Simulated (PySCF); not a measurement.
**Radial density of Lr⁹¹⁺ (lawrencium, charge +91)**

M06-L, [Ne] 3s2, closed-shell 1S. Computed with PySCF 2.14 in an even-tempered Gaussian basis (16 s from 38 bohr⁻², ratio 2.5; 13 p from 49 bohr⁻², ratio 2.5; 4 d from 180 bohr⁻², ratio 2.7; 4 f from 260 bohr⁻², ratio 2.7), with scalar relativity by spin-free X2C-1e.

```
r (bohr)  4πr²ρ (e/bohr)
  0.0138           118.1
  0.0232           143.0
  0.0390           171.3
  0.0657           73.47
   0.110           27.19
   0.186           4.114
   0.313         0.03495
```

Densities and radii are taken from the X2C orbitals without a picture-change correction, which distorts them close to the nucleus.

Spin-orbit coupling, which splits the p, d and f shells strongly at this Z, is absent.
